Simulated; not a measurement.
Values are calculated unless marked as measured or tabulated.
Sm2+, configuration [Xe] 4f6. Level of theory: scalar-relativistic Kohn-Sham, PBE, spin-unpolarised, spherical densities, finite nucleus; Fermi nuclear charge, rms radius 5.0819 fm (a radial shooting solver on a logarithmic mesh with Libxc functionals).

Normalised radial functions P(r) = r R(r), r in bohr:

```
   r/bohr * 6s, o 5d (the largest magnitude, 0.672, reaches the edge; | marks zero, & curves that meet)
 0.001094                             o*
 0.001273                             o*
 0.001482                             o*
 0.001726                             o*
 0.002009                             o*
  0.00232                             o*
 0.002701                             o*
 0.003145                             o*
 0.003661                             o *
 0.004262                             o *
 0.004961                             o *
 0.005776                             o *
 0.006724                             o *
 0.007828                             o *
 0.009113                             o *
  0.01061                             o *
  0.01235                             o *
  0.01426                             o *
   0.0166                             o *
  0.01933                             o*
   0.0225                             o*
   0.0262                             &
   0.0305                            *|o
  0.03551                            *|o
  0.04133                           * |o
  0.04812                          *  | o
  0.05602                         *   |  o
  0.06521                         *   |  o
  0.07592                          *  |   o
  0.08838                           * |    o
   0.1021                            *|     o
   0.1188                             |*     o
   0.1383                             |  *   o
    0.161                             |    * o
   0.1875                             |    *o
   0.2183                             |   o*
   0.2541                             |o *
   0.2958                           o*|
   0.3444                       o *   |
   0.4009                    o *      |
   0.4667                  o  *       |
   0.5433                  o    *     |
   0.6325                    o      * |
   0.7305                        o    |  *
   0.8504                             |o       *
     0.99                             |      o    *
    1.152                             |            *o
    1.342                             |         *         o
    1.562                             |   *                   o
    1.818                         *   |                          o
    2.117                *            |                          o
    2.464         *                   |                         o
    2.869     *                       |                      o
     3.34    *                        |                  o
    3.888      *                      |             o
     4.49           *                 |         o
    5.227                *            |     o
    6.086                     *       |  o
    7.085                         *   | o
    8.248                           * |o
    9.601                            *o
    11.18                             &
```

6s (empty): eigenvalue -13.777 eV, 5 radial nodes at r = 0.0278, 0.110, 0.287, 0.668, 1.68 bohr, <r> = 3.56 bohr, 90 % of the charge inside 5.08 bohr. 5d (empty): eigenvalue -13.620 eV, 2 radial nodes at r = 0.270, 0.835 bohr, <r> = 2.55 bohr, 90 % of the charge inside 3.92 bohr.

The run behind this took 0.18 s of wall time on one thread (processor not recorded).
